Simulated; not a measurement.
# Molecular dynamics of CH2AlNO

Input:

```yaml
crystal:
  periodic: [false, false, false]
  atoms:
    - { symbol: "N", position_ang: [2.411081, -1.067774, 0.920444] }
    - { symbol: C, position_ang: [1.344479, -0.718437, 0.520891] }
    - { symbol: Al, position_ang: [-0.349221, -0.195192, -0.111049] }
    - { symbol: O, position_ang: [-0.497988, 1.471989, -0.328085] }
    - { symbol: H, position_ang: [-1.426722, -1.191767, -0.380901] }
    - { symbol: H, position_ang: [-1.439529, 1.637281, -0.6674] }
magnetization:
  spin_polarized: true
basis:
  gaussian: { orbitals: STO-3G }
hamiltonian:
  xc: pbe0
md:
  timestep: 3.0
  n_steps: 120
  ensemble: nvt_nose_hoover
  temperature: 1500.0
  initial_velocities: maxwell_boltzmann
  seed: 831611
  nose_hoover: { tau: 20.0, chain_length: 3 }
```

Run as:

```bash
$ dft run input.yaml --threads 1 --pin off --max-ram 2048MiB --backend cpu --events-out ev --progress --plain --runs-dir out
```

It starts from a relaxed structure.

Output, in part (one step line in 3, the closing report, with atoms numbered from 0):

```
md step     0: t =     0.00 fs  T =  1500.0 K  F+E_penalty+E_count = -11055.80187111 eV  E_kin = 0.775560 eV  conserved = -11055.02631112 eV  (25 SCF iters)
md step     3: t =     9.00 fs  T =   955.9 K  F+E_penalty+E_count = -11055.31308761 eV  E_kin = 0.494257 eV  conserved = -11054.82973209 eV  (29 SCF iters)
md step     6: t =    18.00 fs  T =  1619.9 K  F+E_penalty+E_count = -11055.31943494 eV  E_kin = 0.837554 eV  conserved = -11054.57985905 eV  (29 SCF iters)
md step     9: t =    27.00 fs  T = 27279.5 K  F+E_penalty+E_count = -11049.30179073 eV  E_kin = 14.104601 eV  conserved = -10959.62879420 eV  (35 SCF iters)
md step    12: t =    36.00 fs  T =  2661.7 K  F+E_penalty+E_count = -11049.92409689 eV  E_kin = 1.376221 eV  conserved = -10959.70161774 eV  (38 SCF iters)
md step    15: t =    45.00 fs  T =   751.0 K  F+E_penalty+E_count = -11050.01358953 eV  E_kin = 0.388313 eV  conserved = -10959.69839439 eV  (38 SCF iters)
md step    18: t =    54.00 fs  T =   613.4 K  F+E_penalty+E_count = -11050.28009250 eV  E_kin = 0.317173 eV  conserved = -10959.70509746 eV  (39 SCF iters)
md step    21: t =    63.00 fs  T =   462.4 K  F+E_penalty+E_count = -11050.36579048 eV  E_kin = 0.239099 eV  conserved = -10959.70352263 eV  (39 SCF iters)
md step    24: t =    72.00 fs  T =   439.2 K  F+E_penalty+E_count = -11050.43149661 eV  E_kin = 0.227101 eV  conserved = -10959.70550973 eV  (41 SCF iters)
md step    27: t =    81.00 fs  T =   427.9 K  F+E_penalty+E_count = -11050.42987898 eV  E_kin = 0.221232 eV  conserved = -10959.70367136 eV  (37 SCF iters)
md step    30: t =    90.00 fs  T =   739.2 K  F+E_penalty+E_count = -11050.51414572 eV  E_kin = 0.382172 eV  conserved = -10959.70525362 eV  (40 SCF iters)
md step    33: t =    99.00 fs  T =  1329.0 K  F+E_penalty+E_count = -11050.58665924 eV  E_kin = 0.687122 eV  conserved = -10959.70357907 eV  (36 SCF iters)
md step    36: t =   108.00 fs  T =  2256.9 K  F+E_penalty+E_count = -11050.63110351 eV  E_kin = 1.166912 eV  conserved = -10959.70643020 eV  (37 SCF iters)
md step    39: t =   117.00 fs  T =  2293.3 K  F+E_penalty+E_count = -11050.30632163 eV  E_kin = 1.185731 eV  conserved = -10959.70082242 eV  (40 SCF iters)
md step    42: t =   126.00 fs  T =  2014.4 K  F+E_penalty+E_count = -11050.07818507 eV  E_kin = 1.041506 eV  conserved = -10959.69970448 eV  (41 SCF iters)
md step    45: t =   135.00 fs  T =  1783.2 K  F+E_penalty+E_count = -11050.03218964 eV  E_kin = 0.922003 eV  conserved = -10959.70522138 eV  (41 SCF iters)
md step    48: t =   144.00 fs  T =   862.5 K  F+E_penalty+E_count = -11049.64060778 eV  E_kin = 0.445961 eV  conserved = -10959.69850074 eV  (40 SCF iters)
md step    51: t =   153.00 fs  T =   731.7 K  F+E_penalty+E_count = -11049.57714844 eV  E_kin = 0.378340 eV  conserved = -10959.70786261 eV  (40 SCF iters)
md step    54: t =   162.00 fs  T =   696.8 K  F+E_penalty+E_count = -11049.46567130 eV  E_kin = 0.360253 eV  conserved = -10959.69660918 eV  (39 SCF iters)
md step    57: t =   171.00 fs  T =  1412.0 K  F+E_penalty+E_count = -11049.60481314 eV  E_kin = 0.730057 eV  conserved = -10959.70073975 eV  (39 SCF iters)
md step    60: t =   180.00 fs  T =  2124.9 K  F+E_penalty+E_count = -11049.58119327 eV  E_kin = 1.098664 eV  conserved = -10959.69033784 eV  (41 SCF iters)
md step    63: t =   189.00 fs  T =  3961.3 K  F+E_penalty+E_count = -11050.22582444 eV  E_kin = 2.048128 eV  conserved = -10959.70156526 eV  (40 SCF iters)
md step    66: t =   198.00 fs  T =  3012.4 K  F+E_penalty+E_count = -11050.39180484 eV  E_kin = 1.557532 eV  conserved = -10959.69208864 eV  (40 SCF iters)
md step    69: t =   207.00 fs  T =  1701.0 K  F+E_penalty+E_count = -11050.59171945 eV  E_kin = 0.879463 eV  conserved = -10959.70384957 eV  (38 SCF iters)
md step    72: t =   216.00 fs  T =   792.6 K  F+E_penalty+E_count = -11050.55010013 eV  E_kin = 0.409830 eV  conserved = -10959.70019709 eV  (40 SCF iters)
md step    75: t =   225.00 fs  T =   583.3 K  F+E_penalty+E_count = -11050.61564010 eV  E_kin = 0.301588 eV  conserved = -10959.70532172 eV  (39 SCF iters)
md step    78: t =   234.00 fs  T =   312.1 K  F+E_penalty+E_count = -11050.52292272 eV  E_kin = 0.161380 eV  conserved = -10959.70092996 eV  (39 SCF iters)
md step    81: t =   243.00 fs  T =   386.2 K  F+E_penalty+E_count = -11050.54799590 eV  E_kin = 0.199688 eV  conserved = -10959.70565516 eV  (39 SCF iters)
md step    84: t =   252.00 fs  T =   247.5 K  F+E_penalty+E_count = -11050.40921218 eV  E_kin = 0.127971 eV  conserved = -10959.69980206 eV  (40 SCF iters)
md step    87: t =   261.00 fs  T =   611.0 K  F+E_penalty+E_count = -11050.45710529 eV  E_kin = 0.315895 eV  conserved = -10959.70530670 eV  (39 SCF iters)
md step    90: t =   270.00 fs  T =   917.8 K  F+E_penalty+E_count = -11050.29359967 eV  E_kin = 0.474542 eV  conserved = -10959.69280209 eV  (40 SCF iters)
md step    93: t =   279.00 fs  T =  2243.3 K  F+E_penalty+E_count = -11050.33281747 eV  E_kin = 1.159851 eV  conserved = -10959.69733328 eV  (41 SCF iters)
md step    96: t =   288.00 fs  T =  2919.8 K  F+E_penalty+E_count = -11049.96536006 eV  E_kin = 1.509648 eV  conserved = -10959.68008418 eV  (39 SCF iters)
md step    99: t =   297.00 fs  T =  3986.9 K  F+E_penalty+E_count = -11050.36757860 eV  E_kin = 2.061380 eV  conserved = -10959.70473829 eV  (40 SCF iters)
md step   102: t =   306.00 fs  T =  2141.5 K  F+E_penalty+E_count = -11050.06004479 eV  E_kin = 1.107256 eV  conserved = -10959.67957868 eV  (39 SCF iters)
md step   105: t =   315.00 fs  T =  1674.6 K  F+E_penalty+E_count = -11050.50884883 eV  E_kin = 0.865850 eV  conserved = -10959.70464736 eV  (40 SCF iters)
md step   108: t =   324.00 fs  T =   907.1 K  F+E_penalty+E_count = -11050.48543529 eV  E_kin = 0.469001 eV  conserved = -10959.69742888 eV  (36 SCF iters)
md step   111: t =   333.00 fs  T =   825.9 K  F+E_penalty+E_count = -11050.65325524 eV  E_kin = 0.427012 eV  conserved = -10959.70775832 eV  (40 SCF iters)
md step   114: t =   342.00 fs  T =   490.4 K  F+E_penalty+E_count = -11050.54642763 eV  E_kin = 0.253534 eV  conserved = -10959.70045830 eV  (38 SCF iters)
md step   117: t =   351.00 fs  T =   573.8 K  F+E_penalty+E_count = -11050.58387737 eV  E_kin = 0.296681 eV  conserved = -10959.70479214 eV  (40 SCF iters)
md step   120: t =   360.00 fs  T =   596.3 K  F+E_penalty+E_count = -11050.51523796 eV  E_kin = 0.308333 eV  conserved = -10959.70026280 eV  (97 SCF iters)
Total energy: -11050.51525468 eV, -406.0989453013 hartree
Atom 0 at     2.553309    -1.614825     0.963097 Å, force     0.218272     0.140893     0.324348 eV/Å
Atom 1 at     1.537458    -1.030681     0.747544 Å, force     0.036731    -0.643683    -0.428928 eV/Å
Atom 2 at    -0.059716    -0.435614    -0.011715 Å, force    -0.659976     2.785495     0.420125 eV/Å
Atom 3 at    -0.330575     1.314368     0.279467 Å, force     0.286437    -2.041999    -0.343691 eV/Å
Atom 4 at    -1.059254    -1.179822    -0.827711 Å, force     0.118538    -0.240706     0.028143 eV/Å
Atom 5 at   -16.489320    21.884891   -15.816002 Å, force    -0.000002     0.000000     0.000003 eV/Å
Dipole moment:    -0.550753     0.060516    -0.232806 e Å
```

All steps were run. The conserved energy changed by up to 16000 meV per atom, so the integration failed: the time step of 3 fs is too long for the fastest motions that this run met, and the later frames carry no physical meaning.

Parted: O4–H6 1.01 → 30.71 Å. It ends as CHAlNO + H. Pairs count as bonded within 1.25 times the sum of covalent radii (0.12 Å more for H–H).

Last frame:

```xyz
6
Properties=species:S:1:pos:R:3
N 2.553 -1.615 0.963
C 1.538 -1.031 0.748
Al -0.060 -0.436 -0.012
O -0.331 1.314 0.280
H -1.059 -1.180 -0.828
H -16.489 21.885 -15.816
```

Time of the run: 3 min on 1 CPU thread of a shared host.
